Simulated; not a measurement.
Reactions of `OC(S)[SiH2]F`.

Computed with an electronic-structure code on PBE0-D4/def2-TZVP structures; ΔE is electronic, products minus reactants. CCSD(T)/CBS is the MP2 limit (def2-TZVPP, def2-QZVPP) plus CCSD(T) − MP2 in def2-TZVPP, frozen cores. This one scheme is used for every species. DFT in def2-TZVPP. For Se outer-core shells are correlated without core-valence functions, which leaves a few kJ/mol of doubt a bond. Scalar relativity is left out up to krypton. Each species was taken in one conformer, which may not be the lowest.

```
                                                   reaction  PBE-D4 (kcal/mol)  MP2/CBS(def2) (kcal/mol)  r2SCAN-D4 (kcal/mol)
                  `OC(S)[SiH2]F` + H₂ → `OC([SiH3])S` + H–F               29.6                      32.0                  32.9
      `OC(S)[SiH2]F` + `BC(=C)O` → `BC(=C)O[SiH2]F` + `OCS`              -18.5                     -23.3                 -21.6
                    `OC(S)[SiH2]F` + H₂ → `F[SiH3]` + `OCS`               -1.5                      -2.2                  -2.0
                `OC(S)[SiH2]F` + H₂S → `OC(S)S` + `F[SiH3]`               10.0                       9.9                  10.6
             `OC(S)[SiH2]F` + H₂Se → `F[SiH2][SeH]` + `OCS`              -14.6                     -16.2                 -14.9
`OC(S)[SiH2]F` + `O[SiH](F)F` → `F[SiH2]O[SiH](F)F` + `OCS`              -24.9                     -29.7                 -28.4
                    `OC(S)[SiH2]F` + H₂ → `F[SiH2]CS` + H₂O              -23.3                     -27.4                 -24.2
             `OC(S)[SiH2]F` + CH₃OH → `COC(O)S` + `F[SiH3]`                9.0                       9.7                   7.8
                    `OC(S)[SiH2]F` + H₂ → `OC[SiH2]F` + H₂S              -10.0                      -9.9                 -10.8
                `OC(S)[SiH2]F` + H–F → `F[SiH2]C(F)S` + H₂O                1.3                       3.6                   0.9
```

Question: Give the CCSD(T)/CBS values in the same order. (Estimate.)

Answer: Computed: 30.7, -23.0, -3.5, 10.5, -15.4, -29.8, -27.0, 8.8, -11.8, 2.5 kcal/mol.

Largest T1 diagnostic: 0.013, for `BC(=C)O`.

Wall times of runs on species here (2 to 12 atoms): PBE-D4/def2-TZVPP single point (20 runs), 0.1 to 13 s each on 2 to 4 threads; PBE0-D4/def2-TZVPP single point (20 runs), 0.05 to 15 s each on 2 to 4 threads; CCSD(T)/def2-QZVPP single point (7 runs), 0.15 to 87 s each on 2 threads; MP2/def2-QZVPP single point (13 runs), 7.5 to 74 s each on 2 to 4 threads; PBE0-D4/def2-TZVP vibrational analysis (16 runs), 0.15 s to 6.5 min each on 2 to 4 threads; CCSD(T)/def2-TZVPP single point (20 runs), 0.1 s to 3.8 min each on 2 to 4 threads. They ran on various AMD EPYC, Arm Neoverse and Intel Xeon processors (where recorded). Some hosts were shared, so the times are rough. The program was a development build.
